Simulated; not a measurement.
Species: Ho41+. Configuration: [Ar] 3d7 4d1 (not the ground configuration).

Calculated with a radial shooting solver on a logarithmic mesh with Libxc functionals: Dirac Kohn-Sham, HCTH/407, spin-unpolarised, spherical densities, finite nucleus; open shells fill j = l - 1/2 first; Fermi nuclear charge, rms radius 5.2022 fm.

Energy parts (eV):
total: -310188.83
kinetic: 343981.45
electron-nucleus: -706663.59
Hartree: 57909.15
exchange-correlation: -5415.83

Orbitals (lengths in bohr, moments of r in powers of bohr; r(90%) holds 90 % of the orbital's charge):
orbital  occ.  eigenvalue (eV)  r(90%)      <r^2>
1s1/2       2        -57524.60  0.0376  0.0005886
2s1/2       2        -11337.00   0.136   0.009038
2p1/2       2        -10908.02   0.120   0.006520
2p3/2       4        -10044.58   0.129   0.007718
3s1/2       2        -3955.709   0.324    0.05607
3p1/2       2        -3775.847   0.314    0.05136
3p3/2       4        -3579.054   0.331    0.05711
3d3/2       4        -3286.017   0.299    0.04378
3d5/2       3        -3241.407   0.304    0.04532
4d3/2       1        -1687.554   0.626     0.2122
4d5/2       0        -1672.106   0.632     0.2168

The highest occupied level is 4d3/2 at -1687.6 eV. The density falls to 0.001 e/bohr^3 at r = 0.99 bohr. The electron density at the nucleus is 8.011e+05 e/bohr^3.

Timing: the calculation behind this took 0.06 s on one thread (processor not recorded).
